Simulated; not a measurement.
Reactions of CH$_{7}$AlOSSi (`C[O][AlH][SiH2]S`).

Computed with an electronic-structure code on PBE0-D4/def2-TZVP structures; ΔE is electronic, products minus reactants. CCSD(T)/CBS adds triple-zeta CCSD(T) − MP2 to the extrapolated MP2 energy (def2 sets, frozen cores). This one scheme is used for every species. Functionals use def2-TZVPP. One conformer a species, not always the lowest. Close contacts that the SMILES don't draw, and that count in the energies: S···Al 2.50 Å in `N[SiH2][AlH][SiH2]S`.

```
                                                                             reaction  ωB97X-V (kJ/mol)  CCSD/CBS(def2) (kJ/mol)  MP2/CBS(def2) (kJ/mol)  CCSD(T)/CBS(def2) (kJ/mol)
  `C[O][AlH][SiH2]S` + `N[SiH2][Si](N)(O)O` → `N[SiH2][AlH][SiH2]S` + `CO[Si](N)(O)O`                -4                       -6                      -6                          -8
                     `C[O][AlH][SiH2]S` + `O[SiH3]` → `[SiH3]O[SiH2]S` + `C[O][AlH2]`              -110                     -114                    -118                        -110
                       `C[O][AlH][SiH2]S` + `[AlH3]` → `[AlH2][SiH2]S` + `C[O][AlH2]`                 3                        2                       4                           3
`C[O][AlH][SiH2]S` + `[SiH3][SiH2][SiH3]` → `C[O][AlH][SiH2][SiH3]` + `[SiH3][SiH2]S`                -1                       -1                      -1                          -1
                               `C[O][AlH][SiH2]S` + `BO` → `BO[SiH2]S` + `C[O][AlH2]`               -82                      -86                     -90                         -82
                             `C[O][AlH][SiH2]S` + CH₃OH → `C[O][AlH][O]C` + `[SiH3]S`              -128                     -131                    -135                        -127
                            `C[O][AlH][SiH2]S` + `CF` → `C[O][AlH][CH2]F` + `[SiH3]S`                28                       29                      28                          31
                    `C[O][AlH][SiH2]S` + `NCOC=O` → `C[O][AlH][NH2]` + `O=COC[SiH2]S`              -105                     -116                    -125                        -114
                           `C[O][AlH][SiH2]S` + `CNC` → `CN(C)[SiH2]S` + `C[O][AlH2]`               -52                      -54                     -64                         -54
                `C[O][AlH][SiH2]S` + `[OH][AlH2]` → `[AlH2][O][SiH2]S` + `C[O][AlH2]`              -114                     -118                    -121                        -114
```

Largest T1 diagnostic: 0.015, for `O=COC[SiH2]S`.

Wall-clock times of runs on species here (4 to 14 atoms): PBE0-D4/def2-TZVPP single point (26 runs), 0.35 to 5.5 s each on 2 to 4 threads, plus one NVIDIA H100 GPU for 3 of the runs; wB97X-V/def2-TZVPP single point (26 runs), 1.3 to 15 s each on 2 to 4 threads, plus one NVIDIA H100 GPU for 3 of the runs; CCSD(T)/def2-TZVPP single point (26 runs), 0.85 s to 14 min each on 2 to 4 threads, plus one NVIDIA H100 GPU for 4 of the runs; PBE0-D4/def2-TZVP relaxation (26 runs), 1.1 s to 3.4 min each on 2 to 4 threads, plus one NVIDIA H100 GPU for 3 of the runs; PBE0-D4/def2-TZVP vibrational analysis (19 runs), 6 s to 3.9 min each on 2 to 4 threads. They ran on various AMD EPYC, Arm Neoverse and Intel Xeon processors (where recorded). Some hosts and some GPUs were shared with other jobs. The program was a development build.
